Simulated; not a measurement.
`OC(F)=C=N[SiH3]`, charge 0, multiplicity 1.

Problem. Give a relaxed structure at PBE0-D4/def2-TZVP. (An estimate is asked.)

Solution. Computed: 
```xyz
10

O    -2.4788    0.0091   -1.0041
C    -1.5447    0.7904   -0.4340
F    -1.6499    2.1068   -0.6993
C    -0.5221    0.3364    0.2512
N     0.3839   -0.0889    0.9414
Si    1.9581   -0.6828    0.4408
H    -3.3055    0.0723   -0.5096
H     2.1460   -0.6244   -1.0329
H     2.0502   -2.0809    0.9205
H     2.9629    0.1621    1.1260
```
This is one stationary point; other conformers may exist.

Wall-clock time of a run on this molecule (10 atoms): PBE0-D4/def2-TZVP relaxation, 35 s. It ran on 4 threads of Arm Neoverse V2. The host was shared with other jobs. The program was a development build.
